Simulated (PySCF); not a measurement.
Computed structure and properties of Ra(BH4)2

System: Ra(BH4)2 (singlet); start: template (D3d). Method: PySCF 2.14.0, RKS B3LYP, Ra CRENBL with ECP78, B def2-SVP, H def2-SVP; non-relativistic Hamiltonian with scalar-relativistic core potentials where named; density fitting; no spin-orbit coupling.

Input of the relaxation:

```python
mol = gto.M(atom='''
Ra    -0.00000    -0.00000     0.00000
B     -0.00000     0.00000     2.81790
H     -0.00000     0.00000     4.01790
H      1.02084     0.58938     2.40200
H     -1.02084     0.58938     2.40200
H     -0.00000    -1.17876     2.40200
B      0.00000    -0.00000    -2.81790
H      0.00000    -0.00000    -4.01790
H      1.02084    -0.58938    -2.40200
H     -1.02084    -0.58938    -2.40200
H      0.00000     1.17876    -2.40200''',
    basis={'Ra': 'CRENBL', 'B': 'def2-SVP', 'H': 'def2-SVP'},
    ecp={'Ra': 'CRENBL'},
    charge=0, spin=0)
mf = dft.RKS(mol, xc='B3LYP')
mf.grids.atom_grid = (50, 194)
mf = mf.density_fit()  # fitting sets: Ra AutoAux, B def2-universal-JKFIT, H def2-universal-JKFIT
mf.conv_tol = 1e-08; mf.max_cycle = 55
mf.kernel(dm0)  # dm0: converged density of the start geometry
# quasi-Newton relaxation in Cartesian coordinates to a largest gradient under 0.00045 Eh/bohr, steps kept in the point group
```

Run from Python with OMP_NUM_THREADS=2; the lines above give its settings. Where DIIS fails, smearing, a level shift and second-order steps follow.
It took 57 s on 2 threads of AMD EPYC 7R43 64-Core Processor (Zen 3), with other jobs on the host, from the converged density of the start.

Course of the relaxation:

```csv
step,energy above end (eV),largest force component within the symmetry (eV/Å)
0,0.0714,0.619
1,0.0288,0.474
2,0.0039,0.095
3,0.0024,0.043
4,0.0009,0.067
5,0.0003,0.057
6,0.0000,0.017
7,0.0000,0.002
```

Relaxed geometry (D3d):

```xyz
11

Ra    0.0000    0.0000    0.0000
B     0.0000    0.0000    2.9060
H     0.0000    0.0000    4.1180
H     1.0105    0.5834    2.4391
H    -1.0105    0.5834    2.4391
H     0.0000   -1.1668    2.4391
B     0.0000    0.0000   -2.9060
H     0.0000    0.0000   -4.1180
H     1.0105   -0.5834   -2.4391
H    -1.0105   -0.5834   -2.4391
H     0.0000    1.1668   -2.4391
```

```
     contact      Å
Ra1–H4 (BH4)  2.704
Ra1–H9 (BH4)  2.704
```

On the finer grid (75, 302):

```json
{
 "HOMO": "-7.71 eV",
 "LUMO": "-2.43 eV",
 "Dipole about the centre of mass": "0.00 D",
 "Set of Mulliken populations of Ra1 outside the core potential": "s 2.11, p 6.17, d 0.49",
 "D3(BJ) dispersion energy (not in the energies)": "-0.328 eV"
}
```

```tsv
atom	Mulliken (e)	Löwdin (e)	spin (e)
Ra1	1.23	1.12	0.00
B2	-0.16	-0.44	0.00
H3	-0.03	-0.01	0.00
H4	-0.14	-0.04	0.00
H5	-0.14	-0.04	0.00
H6	-0.14	-0.04	0.00
B7	-0.16	-0.44	0.00
H8	-0.03	-0.01	0.00
H9	-0.14	-0.04	0.00
H10	-0.14	-0.04	0.00
H11	-0.14	-0.04	0.00
```

No frequency check is given for this geometry.

Taking off one BH4 (charge -1, singlet; the rest: singlet) in vacuum, both parts rigid, costs 6.34 eV; the small basis without counterpoise inflates it. Most of it is the attraction of opposite charges; other ways to part are cheaper, and one spin state was tried for the rest.

Rigid scan of BH4 along the line from its metal:

(distance to B2 (Å), energy (eV)): (2.61, 0.410), (2.71, 0.162), (2.81, 0.036), (2.91, 0.000), (3.01, 0.030), (3.11, 0.107), (3.31, 0.348), (3.61, 0.802), (4.01, 1.406), (4.51, 2.050)

One start shape was tried, so this needn't be the lowest isomer.
